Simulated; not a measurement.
Reaction (formal exchange of groups at a C–Ga bond): `B[CH2][GaH2]` + `BCO` → `BCC(B)O` + `[GaH3]`

Isolated molecules relaxed with PBE0-D4/def2-TZVP; ΔE leaves out vibrations. CCSD(T)/CBS is the MP2 limit (def2-TZVPP, def2-QZVPP) plus CCSD(T) − MP2 in def2-TZVPP, frozen cores. For Ga outer-core shells are correlated without core-valence functions, which leaves a few kJ/mol of doubt a bond. Scalar relativity is left out up to krypton. One conformer a species, not always the lowest. Close contacts that the SMILES don't draw, and that count in the energies: O···B 1.68 Å in `BCO`.

`B[CH2][GaH2]`:

Cartesian coordinates in Å:
```
B -0.197 1.293 -0.454
C 0.222 -0.121 -0.790
Ga 0.023 -1.039 0.988
H -1.357 1.601 -0.440
H 0.612 2.108 -0.105
H -0.483 -0.700 -1.396
H 1.263 -0.292 -1.067
H -1.408 -1.427 1.493
H 1.325 -1.423 1.772
```

`BCO`:

Cartesian coordinates in Å:
```
B -0.628 -0.219 -0.601
C 0.291 -0.405 0.635
O 0.147 1.025 0.212
H -1.808 -0.115 -0.457
H -0.149 -0.349 -1.692
H 1.323 -0.734 0.555
H -0.101 -0.485 1.644
H 0.925 1.281 -0.295
```

`BCC(B)O`:

Z-matrix (Å, degrees):
```
C
C 1 1.555
B 1 1.551 2 116.5
H 1 1.108 2 109.9 3 116.6
H 1 1.097 2 112.3 3 -128.0
O 2 1.412 1 111.5 3 -50.4
B 2 1.549 1 100.5 3 -170.2
H 2 1.100 1 107.4 3 71.4
H 3 1.201 1 122.6 2 9.8
H 3 1.196 1 119.6 2 -171.4
H 6 0.962 2 108.1 1 60.0
H 7 1.197 2 119.0 1 -75.6
H 7 1.195 2 120.2 1 97.7
```

`[GaH3]`:

Cartesian coordinates in Å:
```
Ga 0.000 0.000 -0.001
H 0.693 -1.306 0.524
H 0.833 1.319 -0.162
H -1.526 -0.013 -0.362
```

| species | SCS-MP2/def2-QZVPP energy (Eh) |
| --- | --- |
| `B[CH2][GaH2]` | -1990.08017 |
| `BCO` | -140.91885 |
| `BCC(B)O` | -205.51338 |
| `[GaH3]` | -1925.45867 |

Work out ΔE.

ΔE = (-205.51338) + (-1925.45867) − (-1990.08017) − (-140.91885) = 0.02697 Eh = +16.9 kcal/mol. CCSD(T)/CBS gives +17.2 kcal/mol.

Largest T1 diagnostic among the species: 0.013.

In def2-TZVPP, CCSD(T) changes the Hartree–Fock value by +9.5 kcal/mol (the triples alone add +1.5 kcal/mol) and MP2 changes it by +11.2 kcal/mol. From PBE to PBE0 (25 % exact exchange), in def2-TZVPP and without D4, ΔE moves by −1.7 kcal/mol.

Wall times of runs on species here (4 to 13 atoms): PBE0-D4/def2-TZVPP single point (4 runs), 0.75 to 2.4 s each on 2 to 4 threads; PBE0-D4/def2-TZVP relaxation (4 runs), 2.3 to 81 s each on 2 to 4 threads; MP2/def2-QZVPP single point (3 runs), 10 to 19 s each on 2 to 4 threads; CCSD(T)/def2-QZVPP single point, 29 s on 2 threads; CCSD(T)/def2-TZVPP single point (4 runs), 2.8 s to 2 min each on 2 to 4 threads; PBE0-D4/def2-TZVP vibrational analysis (3 runs), 14 to 85 s each on 2 threads. The processor was Arm Neoverse V2 (where recorded). Some hosts were shared, so the times are rough. The program was a development build.
